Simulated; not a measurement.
Species: Pu3+. Configuration: [Xe] 4f14 5d10 5f5 6s1 6p6 6f1 (not the ground configuration). Calculated with a radial shooting solver on a logarithmic mesh with Libxc functionals: scalar-relativistic Kohn-Sham, SCAN, spin-unpolarised, spherical densities, finite nucleus; meta-GGA in the generalised Kohn-Sham scheme; Fermi nuclear charge, rms radius 5.8948 fm.

Normalised radial functions P(r) = r R(r), r in bohr:

```
   r/bohr * 5d (the largest magnitude, 1.27, reaches the edge; | marks zero)
  0.00167                             *
 0.001959                             *
 0.002318                             *
  0.00272                             *
 0.003192                             *
 0.003745                             *
 0.004431                             *
 0.005199                             *
 0.006102                             *
 0.007218                             *
  0.00847                             *
  0.00994                             *
  0.01166                             *
   0.0138                             |*
  0.01619                             |*
    0.019                             |*
  0.02248                             | *
  0.02638                             | *
  0.03096                             |  *
  0.03633                             |   *
  0.04297                             |     *
  0.05043                             |      *
  0.05918                             |        *
     0.07                             |         *
  0.08215                             |          *
   0.0964                             |         *
   0.1131                             |       *
   0.1338                             |   *
    0.157                            *|
   0.1843                      *      |
    0.218                *            |
   0.2558              *              |
   0.3002               *             |
   0.3523                    *        |
   0.4168                             |*
   0.4891                             |          *
    0.574                             |                   *
    0.679                             |                         *
   0.7968                             |                          *
    0.935                             |                       *
    1.097                             |                  *
    1.298                             |           *
    1.523                             |      *
    1.787                             |   *
    2.114                             |*
    2.481                             |*
    2.912                             *
    3.417                             *
    4.042                             *
    4.744                             *
    5.567                             *
    6.585                             *
    7.728                             *
    9.068                             *
    10.64                             *
    12.59                             *
    14.77                             *
```

5d: eigenvalue -143.78 eV, 2 radial nodes at r = 0.152, 0.412 bohr, <r> = 0.840 bohr, 90 % of the charge inside 1.22 bohr.

Time and hardware: the calculation behind this took 0.24 s of wall time on one thread (processor not recorded).
